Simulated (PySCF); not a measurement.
PySCF was given this input:
```python
from pyscf import gto, scf, dft

mol = gto.M(
    atom='''
Te    0.140199    0.055772    0.707153
C     0.705351   -1.505684   -0.714363
C     1.314039   -0.950421   -1.982247
H    -0.181174   -2.095405   -0.935739
H     1.411679   -2.132019   -0.176928
H     2.226928   -0.398955   -1.767406
H     0.615708   -0.280059   -2.479840
H     1.554483   -1.761237   -2.668852
S    -1.408094    1.127869   -0.758901
H    -2.504818    0.458257   -0.421124
''',
    basis='def2-svpd',
    ecp={'Te': 'def2-svpd'},
    charge=0,
    spin=0,
    verbose=4,
    max_memory=1800,
)

mf = dft.RKS(mol)
mf.xc = 'pbe0'
mf = mf.density_fit(auxbasis='def2-universal-jkfit')
mf.kernel()
```

Q: Give the number of basis functions at the level DF-PBE0/def2-SVPD (PySCF).

A: 150

Q: What is the computed HOMO-LUMO gap (DF-PBE0/def2-SVPD)?

A: 4.60 eV

Q: Give the Mulliken (on the basis functions themselves) charges in atom order at the level DF-PBE0/def2-SVPD.

A: Te1 0.45, C2 -0.59, C3 0.32, H4 0.07, H5 0.07, H6 0.01, H7 0.00, H8 0.04, S9 -0.66, H10 0.28

Q: What is the computed HOMO energy (DF-PBE0/def2-SVPD)?

A: -6.24 eV

Q: Estimate the nuclear repulsion energy that DF-PBE0/def2-SVPD returns for this input.

A: 254.9259 Eh
